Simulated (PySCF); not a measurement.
## Computed properties of (1Z)-1-fluoro-2-methylbuta-1,3-diene (C₅H₇F), SMILES C=C/C(C)=C\F

C₅H₇F, SMILES C(=C)/C(C)=C\F. Geometry optimised at B3LYP-D3(BJ)/def2-SVP. One conformer was computed; it need not be the lowest. All values are computed for the isolated molecule unless a solvent is named; none is compared with measurement here.

**Structure.** The optimised structure has Cs symmetry. All 33 harmonic modes at B3LYP-D3(BJ)/def2-SVP (PySCF) are real, so it is a minimum. With heavy atoms numbered as in [CH2:1]=[CH:2]/[C:3]([CH3:4])=[CH:5]\[F:6], the shortest bond between them is C5–F6 at 1.341 Å and the longest C3–C4 at 1.505 Å.

**Vibrations.** The strongest infrared lines (harmonic, unscaled, degenerate partners summed) lie at 1177 cm⁻¹ (173 km/mol, C 56 %, F 29 %, H 15 %), 1735 cm⁻¹ (72 km/mol, C 92 %), 929 cm⁻¹ (40 km/mol, H 72 %, C 28 %). The softest mode is at 155 cm⁻¹ and the zero-point energy is 66.5 kcal/mol.

**Electronic structure.** M06-2X/def2-TZVP (PySCF) places the frontier levels at -7.76 and 0.00 eV, a gap of 7.76 eV, and gives a dipole moment of 1.55 D and a mean polarisability of 63.9 bohr³. PBE/def2-TZVP (PySCF) at the same geometry gives -5.57 and -1.76 eV, so its gap is 3.95 eV narrower. An orbital gap is neither the optical nor the fundamental gap.

**Excitations.** TDA-PBE0/def2-SVPD (PySCF) has S1 at 6.04 eV (205 nm, f = 0.756, bright); the most intense of the 10 singlets computed lies at 6.04 eV (f = 0.76). T1 (TDA) is at 3.07 eV, 2.97 eV under S1. TDA-PBE/def2-SVPD (PySCF) puts S1 at 5.67 eV. No vertical singlet excitation falls in the visible range (under 3.1 eV).

**NMR.** GIAO shifts at KT2/pcSseg-1 (PySCF) (non-relativistic, atoms alike by connectivity averaged): ¹³C from 15.0 to 149.5 ppm against TMS; ¹H from 1.9 to 7.2 ppm against TMS; ¹⁹F at -148.9 ppm against CFCl3.

**Solvation.** SMD-M06-2X/def2-SVP (PySCF) gives 0.9 kcal/mol in water, -2.8 kcal/mol in ethanol, -3.0 kcal/mol in ethylethanoate (1 M in both phases, gas-phase geometry).
